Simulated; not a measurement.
Reactions of `C[SiH2][N](C)[AlH2]`.

Program: an electronic-structure code. Geometries: PBE0-D4/def2-TZVP. ΔE: electronic, gas phase. CCSD(T)/CBS is the MP2 limit (def2-TZVPP, def2-QZVPP) plus CCSD(T) − MP2 in def2-TZVPP, frozen cores. This one scheme is used for every species, atoms too. No spin–orbit coupling; open shells (•) take unrestricted orbitals. Spin–orbit coupling would lower the free atoms: a little for Al, C, Si. def2 core potentials past Kr. Bonds to Ge, Te are less sure, by a few kJ/mol each and by 10 to 20 or more in all where they break to atoms, as the def2 sets lack core-valence functions. Scalar relativity is left out up to krypton. Each species was taken in one conformer, which may not be the lowest.

(1) Order these by ΔE at CCSD(T)/CBS, lowest first. (Best estimate.)
A. `C[SiH2][N](C)[AlH2]` + `N[PH][AlH2]` → `C[SiH2]N[PH][AlH2]` + `C[NH][AlH2]`
B. `C[SiH2][N](C)[AlH2]` + `[SH][GeH3]` → `C[SiH2][GeH2][SH]` + `C[NH][AlH2]`
C. `C[SiH2][N](C)[AlH2]` + `OB(O)[TeH]` → `C[SiH2][Te]B(O)O` + `C[NH][AlH2]`
D. `C[SiH2][N](C)[AlH2]` → Al• + 2 C• + 10 H• + N• + Si•
E. `C[SiH2][N](C)[AlH2]` + `O[SiH2]F` → `C[SiH2]O[SiH2]F` + `C[NH][AlH2]`
F. `C[SiH2][N](C)[AlH2]` + `F[SiH2][SiH3]` → `C[SiH2][SiH](F)[SiH3]` + `C[NH][AlH2]`
G. `C[SiH2][N](C)[AlH2]` + `O[Si]O` → `CO[Si]O` + `C[SiH2][NH][AlH2]`
H. `C[SiH2][N](C)[AlH2]` → `C[NH][AlH2]` + `C[SiH]`

Largest T1 diagnostic: 0.018, for Al•.

## Answers

(1) E (-13.9 kcal/mol), C (-4.6 kcal/mol), A (-1.0 kcal/mol), G (+2.5 kcal/mol), B (+7.7 kcal/mol), F (+13.6 kcal/mol), H (+69.1 kcal/mol), D (+1235.2 kcal/mol).

Wall-clock times of runs on species here (5 to 15 atoms): PBE0-D4/def2-TZVPP single point (16 runs), 0.6 to 6 s each on 2 to 4 threads, plus one NVIDIA H100 GPU for 2 of the runs; CCSD(T)/def2-QZVPP single point (2 runs), 2.1 to 3.9 min each on 2 threads. They ran on various AMD EPYC and Arm Neoverse processors (where recorded). Some hosts and some GPUs were shared with other jobs. The program was a development build.
